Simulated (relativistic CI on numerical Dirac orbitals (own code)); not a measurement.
Computed by Dirac-Coulomb-Breit CI, orbitals from a KLI potential per configuration, QED by a radiative potential, unscaled Slater integrals (own radial code, finite nucleus).

The strongest absorption lines from the ground level of an ion, among the configurations computed and to levels below about 6850 eV (vacuum wavelength in Å, gf): 1.9196 (5.8), 1.9246 (5.5), 1.9247 (7.2), 1.9314 (1.5), 1.9324 (1.6), 2.2860 (1.2), 2.3034 (1.5), 2.5101 (0.74).

(1) Which ion is it?
A. Mc LXXXVII
B. Md LXXV
C. Hs LXXXII
D. Mc LXXXIX

Answers

(1) D. Mc LXXXIX has 27 electrons and the ground level 3s²3p⁶3d⁹ ²D5/2; the strongest line goes to 3s²3p⁶3d⁸4f ²D°5/2. The pattern of lines fixes the number of electrons, and along that sequence the line energies rise steadily with the charge (about as its square where n changes within one kind of shell, about linearly where n is kept but much faster in heavy ions where fine structure, which grows about as Z⁴, sets the gap, and irregularly where shells cross), which fixes Z. Configurations outside the model, such as inner-shell arrays, can give stronger lines. At this charge energies of transitions that change n are usually good to better than 1 %, and those within a shell (Δn = 0) to a few per cent.

LS names give the leading component of a level, which can be under half, so a name can repeat, a term be missing and a line seem to break the LS rules.

Run time: the calculation behind this took 0.89 s of wall time on one thread (processor not recorded).
